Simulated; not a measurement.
Input:

```yaml
crystal:
  periodic: [false, false, false]
  atoms:
    - { symbol: Al, position_ang: [0.0, 0.0, 0.0] }
    - { symbol: F, position_ang: [0.0, 0.0, 1.94] }
    - { symbol: "N", position_ang: [1.6627, 0.0, -0.96] }
    - { symbol: H, position_ang: [2.1293, -0.9179, -1.2118] }
    - { symbol: H, position_ang: [2.1141, 0.9179, -1.2382] }
    - { symbol: "N", position_ang: [-1.6627, 0.0, -0.96] }
    - { symbol: H, position_ang: [-2.3316, -0.8164, -0.8614] }
    - { symbol: H, position_ang: [-1.9118, 0.8164, -1.5886] }
    - { symbol: Cl, position_ang: [0.0, 0.0, 3.74] }
magnetization:
  spin_polarized: true
  initial_magnetization: 1
basis:
  gaussian: { orbitals: "6-31G*" }
hamiltonian:
  xc: hf
relax:
  f_tol: 0.15
  max_steps: 25
  restrain:
    - { distance: [1, 8], at: 1.5, k: 30.0 }
    - { distance: [0, 1], at: 2.89, k: 30.0 }
```

Launched with:

```bash
$ dft run input.yaml --threads 2 --pin off --max-ram 3072MiB --backend cpu --events-out ev --progress --plain --runs-dir out
```

Hardware: 2 threads of Arm Neoverse V1, on a shared host.

Roughly how long does this run take, and how much memory?

29 s, with a peak of 0.29 GiB, for 14 ionic steps.
